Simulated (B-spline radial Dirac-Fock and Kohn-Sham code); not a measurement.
## Levels of muonic ¹⁰⁶Pd

Nucleus: ¹⁰⁶Pd, Gaussian distribution, rms radius 4.5318 fm (measured, Angeli and Marinova 2013).

The computed values come from an atomic code on a B-spline grid: the Dirac equation of a negative muon with reduced mass in the field of a spherical finite nucleus, with the Uehling potential to all orders; nuclear polarisation, deformation, hyperfine structure, self-energy, higher-order vacuum polarisation, relativistic recoil and electron screening are left out.

```
level  binding (keV)  point nucleus, no QED (keV)  vacuum polarisation (keV)  ⟨r⟩ (fm)
1s1/2           4612                         6124                     32.176      10.7
2s1/2           1327                         1542                      6.679      37.3
2p1/2           1531                         1542                      8.451      26.8
2p3/2           1497                         1497                      7.903      27.7
3s1/2          614.7                        680.4                      2.248      80.7
3p1/2          676.2                        680.4                      2.620      67.8
3p3/2          666.5                        667.0                      2.486      68.9
3d3/2          669.1                        667.0                      2.123      57.5
3d5/2          664.9                        662.8                      2.072      58.0
```

Question: By how much does the finite nuclear size lower the 1s binding energy?

Answer: By 1544 keV, 25.22 % of the point-nucleus value (point value plus vacuum polarisation less the binding energy). The 1s orbit has ⟨r⟩ = 10.7 fm.
